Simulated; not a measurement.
All-electron atom: Lu2+ in [Kr] 4d10 4f14 5s2 5p5 6s2 (not the ground configuration). All-electron calculation, scalar-relativistic Kohn-Sham, r2SCAN, spin-polarised, spherical densities, finite nucleus; open shells are filled with parallel spins first (spin-orbit coupling, left out, can overturn this in heavy ions); meta-GGA in the generalised Kohn-Sham scheme; Fermi nuclear charge, rms radius 5.37 fm. Program: a radial shooting solver on a logarithmic mesh with Libxc functionals.

Normalised radial functions P(r) = r R(r), r in bohr:

| r | 5s down | 5p down | 6s up |
|---|---|---|---|
| 0.00317 | 0.1254 | 0.0097 | 0.0471 |
| 0.005001 | 0.1575 | 0.0206 | 0.0591 |
| 0.007828 | 0.1760 | 0.0419 | 0.0660 |
| 0.01235 | 0.1551 | 0.0821 | 0.0582 |
| 0.01933 | 0.0619 | 0.1445 | 0.0232 |
| 0.0305 | -0.1142 | 0.2164 | -0.0429 |
| 0.04774 | -0.2679 | 0.2283 | -0.1005 |
| 0.07531 | -0.1658 | 0.0643 | -0.0618 |
| 0.1179 | 0.2432 | -0.2458 | 0.0917 |
| 0.186 | 0.3354 | -0.2793 | 0.1240 |
| 0.2911 | -0.3386 | 0.2554 | -0.1304 |
| 0.4556 | -0.4598 | 0.4560 | -0.1581 |
| 0.7189 | 0.6298 | -0.3673 | 0.2566 |
| 1.125 | 1.0817 | -0.9924 | 0.2463 |
| 1.775 | 0.4946 | -0.6637 | -0.3742 |
| 2.779 | 0.0734 | -0.1714 | -0.6879 |
| 4.384 | 0.0027 | -0.0142 | -0.3376 |
| 6.861 | 0.0000 | -0.0002 | -0.0432 |

5s down: eigenvalue -84.841 eV, 4 radial nodes at r = 0.0231, 0.0921, 0.240, 0.566 bohr, <r> = 1.16 bohr, 90 % of the charge inside 1.67 bohr. 5p down: eigenvalue -53.997 eV, 3 radial nodes at r = 0.0832, 0.243, 0.609 bohr, <r> = 1.35 bohr, 90 % of the charge inside 1.98 bohr. 6s up: eigenvalue -19.604 eV, 5 radial nodes at r = 0.0231, 0.0920, 0.238, 0.551, 1.38 bohr, <r> = 2.94 bohr, 90 % of the charge inside 4.19 bohr.

Timing: the run behind this took 0.39 s of wall time on one thread (processor not recorded).
